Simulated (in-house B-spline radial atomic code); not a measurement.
**Es⁺: [Rn] (5f5/2)6 (5f7/2)5 7s1**

Method: Dirac-Hartree-Fock, average of the jj configuration, Fermi nucleus of rms radius 5.85048 fm. Calculated with an all-electron radial atomic-structure program (B-spline basis).

Screening seen three ways: the hydrogenic charge with the same mean radius, Z_r = [3n² - l(l+1)]/(2<r>), the one with the same energy, Z_e = n√(-2ε), and Slater's rules. Values are occupation-weighted means over j. An effective charge above Z reflects the relativistic contraction of the inner shells.

| shell | electrons | ε (eV) | <r> (bohr) | Z_r | Z_e | Slater |
| --- | --- | --- | --- | --- | --- | --- |
| 1s | 2 | -139470 | 0.0122 | 122.94 | 101.25 | 98.70 |
| 2s | 2 | -27012 | 0.0503 | 119.29 | 89.11 | 94.85 |
| 2p | 6 | -22389 | 0.04777 | 104.66 | 81.13 | 94.85 |
| 3s | 2 | -7071.1 | 0.1314 | 102.76 | 68.39 | 87.75 |
| 3p | 6 | -5773.2 | 0.1363 | 91.74 | 61.80 | 87.75 |
| 3d | 10 | -4532.2 | 0.1263 | 83.12 | 54.75 | 77.85 |
| 4s | 2 | -1928.8 | 0.2837 | 84.59 | 47.63 | 71.25 |
| 4p | 6 | -1493.6 | 0.3057 | 75.23 | 41.91 | 71.25 |
| 4d | 10 | -1027.2 | 0.3189 | 65.85 | 34.76 | 59.85 |
| 4f | 14 | -585.67 | 0.3099 | 58.08 | 26.24 | 48.45 |
| 5s | 2 | -462.17 | 0.5828 | 64.35 | 29.14 | 41.35 |
| 5p | 6 | -319.11 | 0.6534 | 55.86 | 24.21 | 41.35 |
| 5d | 10 | -157.84 | 0.7643 | 45.14 | 17.03 | 27.85 |
| 6s | 2 | -75.878 | 1.302 | 41.48 | 14.17 | 11.90 |
| 6p | 6 | -39.126 | 1.622 | 32.67 | 10.17 | 11.90 |
| 5f | 11 | -18.368 | 1.13 | 27.88 | 5.81 | 17.50 |
| 7s | 1 | -11.467 | 3.749 | 19.60 | 6.43 | 3.20 |

The least bound orbital is 7s1/2 at -11.47 eV, and it is also the most diffuse (<r> = 3.749 bohr).

For the 1s electron the small component carries 15.1 % of the norm, the zero-frequency Breit interaction raises the level by 663.1 eV, self-energy by 475.5 eV, and vacuum polarisation lowers it by 132.9 eV.

The density falls to 0.001 bohr⁻³ at 4.451 bohr; Σ<r²> = 69.062 bohr² gives, by the non-relativistic formula and without the paramagnetism of open shells, a Langevin diamagnetic susceptibility of -54.7×10⁻⁶ cm³/mol.

Time and hardware: the calculation behind this took 1.7 s (wall time) on one thread (processor not recorded).
